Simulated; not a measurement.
Trend from Ac3+ to Lr3+: ionisation energy by Delta-SCF between NIST ground configurations, and size. Calculated with a radial shooting solver on a logarithmic mesh with Libxc functionals: Dirac Kohn-Sham, BLYP, spin-unpolarised, spherical densities, point nucleus; open shells fill j = l - 1/2 first.

species	configuration	IE (eV)	NIST (eV)	kind	-e(HOMO) (eV)	outermost	<r> outermost (bohr)
Ac3+	[Rn]	44.562	45	semi-emp.	39.112 (6p3/2)	6p3/2	1.99
Th3+	[Rn] 5f1	29.178	28.65	exp.	22.620 (5f5/2)	6p3/2	1.94
Pa3+	[Rn] 5f2	30.928	30.9	semi-emp.	24.190 (5f5/2)	6p3/2	1.89
U3+	[Rn] 5f3	32.552	37	exp.	25.634 (5f5/2)	6p3/2	1.85
Np3+	[Rn] 5f4	34.076	33.8	semi-emp.	26.981 (5f5/2)	6p3/2	1.82
Pu3+	[Rn] 5f5	35.518	35.0	semi-emp.	28.249 (5f5/2)	6p3/2	1.78
Am3+	[Rn] 5f6	36.888	36.8	semi-emp.	29.450 (5f5/2)	6p3/2	1.75
Cm3+	[Rn] 5f7	36.790	37.7	semi-emp.	29.295 (5f7/2)	6p3/2	1.72
Bk3+	[Rn] 5f8	38.003	36.0	semi-emp.	30.349 (5f7/2)	6p3/2	1.70
Cf3+	[Rn] 5f9	39.164	37.7	semi-emp.	31.354 (5f7/2)	6p3/2	1.67
Es3+	[Rn] 5f10	40.277	38.8	semi-emp.	32.315 (5f7/2)	6p3/2	1.65
Fm3+	[Rn] 5f11	41.346	39.3	semi-emp.	33.235 (5f7/2)	6p3/2	1.63
Md3+	[Rn] 5f12	42.374	40.0	semi-emp.	34.117 (5f7/2)	6p3/2	1.60
No3+	[Rn] 5f13	43.363	41.5	semi-emp.	34.963 (5f7/2)	6p3/2	1.58
Lr3+	[Rn] 5f14	44.314	43.6	semi-emp.	35.774 (5f7/2)	6p3/2	1.56

Reference values: NIST Atomic Spectra Database (exp. = measured, semi-emp. = semi-empirical, theory = theoretical value adopted there). Spin polarisation and multiplet splitting are left out, so open shells lie too high by an amount that depends on their filling.

Beside tabulated values, note that spin-unpolarised runs miss the spin-polarisation part of the exchange energy of open shells.

Run times: 30 timed runs behind this needed 0.32 to 0.38 s of wall time each (median 0.35 s), on one thread (processor not recorded).
